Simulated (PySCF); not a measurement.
A PySCF script (with the pyscf-properties extension) for the NMR shieldings of `C=[C]1[GeH2][CH2]N(C)C1=C`, C₆H₁₁GeN, on a GFN2-xTB geometry:

```python
import basis_set_exchange as bse
import numpy as np
from pyscf import gto, dft
from pyscf.prop import nmr

atoms = """
C     2.691217    0.187424    0.036250
C     1.378375    0.393037    0.055489
Ge    0.463321    2.115140    0.164089
C    -1.248032    1.177177   -0.140703
N    -0.933976   -0.175444    0.275026
C    -2.043316   -1.090419    0.213009
C     0.341618   -0.650320   -0.028900
C     0.617223   -1.929614   -0.308843
H     3.133410   -0.793846   -0.037018
H     3.380157    1.013816    0.100308
H     0.540769    2.802315    1.496911
H     0.845092    3.122550   -0.883939
H    -1.568497    1.211153   -1.193710
H    -2.079338    1.548349    0.463199
H    -2.926562   -0.595100    0.616412
H    -1.830012   -1.966090    0.825304
H    -2.265612   -1.417816   -0.812705
H    -0.135997   -2.689954   -0.393926
H     1.630356   -2.253108   -0.453716
"""
names = dict.fromkeys(["C", "Ge", "N", "H"], "pcSseg-1")
basis = {el: gto.basis.parse(bse.get_basis(n, elements=[el], fmt="nwchem")) for el, n in names.items()}
mol = gto.M(atom=atoms, basis=basis, charge=0, verbose=0)
mf = dft.RKS(mol, xc="PBE0")
mf.grids.level = 2
mf.grids.alignment = dft.numint.BLKSIZE   # the property module wants whole blocks of grid points
mf.conv_tol = 1e-9
mf.kernel()

calc = nmr.RKS(mf)   # GIAO
C = mf.mo_coeff
Co = C[:, mf.mo_occ > 0]
resp = mf.gen_response(singlet=True, hermi=2)
def vind(x):   # induced exchange potential for any number of trial vectors
    d = np.einsum("pi,xij,qj->xpq", C, 2 * x.reshape(-1, C.shape[1], Co.shape[1]), Co, optimize=True)
    return np.einsum("xpq,pi,qj->xij", resp(d - d.transpose(0, 2, 1)), C, Co, optimize=True).ravel()
mo1, _ = nmr.rhf.solve_mo1(calc, with_cphf=vind)
sigma = calc.kernel(mo1)
for i, s in enumerate(sigma):   # ppm
    print("%2d %-2s %9.2f" % (i, mol.atom_pure_symbol(i), np.trace(s) / 3))
```

Question: What are the results?

Answer: 
```
 0 C      57.95
 1 C      38.76
 2 Ge   1501.00
 3 C     146.40
 4 N     176.15
 5 C     145.22
 6 C      29.26
 7 C     107.20
 8 H      25.04
 9 H      25.90
10 H      27.40
11 H      27.43
12 H      29.18
13 H      28.91
14 H      28.98
15 H      28.65
16 H      29.21
17 H      27.87
18 H      27.06
```

These numbers come from an equivalent density-fitted implementation of the same equations, which agrees with the script to about 0.01 ppm for H and up to a few tenths of a ppm for heavy atoms, so last digits may differ.

Relativistic effects, spin–orbit coupling among them, are left out; they matter for Ge and for the light atoms bonded to it.

Size and cost of the density-fitted run: 215 basis functions, 88 s wall time on 1 thread of an Arm Neoverse N1, shared host; peak memory 1 GiB.
